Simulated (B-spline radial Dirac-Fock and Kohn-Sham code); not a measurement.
# Cross section and asymmetry of the 5d3/2 subshell of Db⁴⁺

System: dubnium as Db⁴⁺ in the configuration [Rn] 5f14 6d1 (predicted ground configuration). The computed 5d3/2 threshold is 252.7 eV; without correlation, outer thresholds are uncertain by 1 to 2 eV. With an open shell the threshold is an average over the terms of the final ion.

The computed values come from a radial finite-basis atomic code: Dirac-Hartree-Slater photoionisation with all multipoles and Dirac-Fock thresholds. Interchannel coupling and autoionising resonances are not included, so magnitudes near threshold are approximate.

```tsv
kinetic energy (eV)	σ (Mb)	β
1.5	0.450	-0.30
2.3	0.444	-0.20
3.7	0.434	-0.06
5.7	0.419	0.11
9.0	0.397	0.32
14.0	0.363	0.57
21.9	0.315	0.84
34.2	0.257	1.06
53.5	0.192	1.11
83.7	0.135	0.75
130.9	0.0989	-0.17
204.6	0.0889	-0.89
319.9	0.0914	-0.76
```

The cross section has a minimum of 0.089 Mb near 205 eV kinetic energy, a Cooper minimum, where a dipole matrix element changes sign; it needs a radial node in the bound orbital. It is largest at the lowest energy, 0.450 Mb. β ranges from -0.91 (at 255.8 eV) to 1.12.
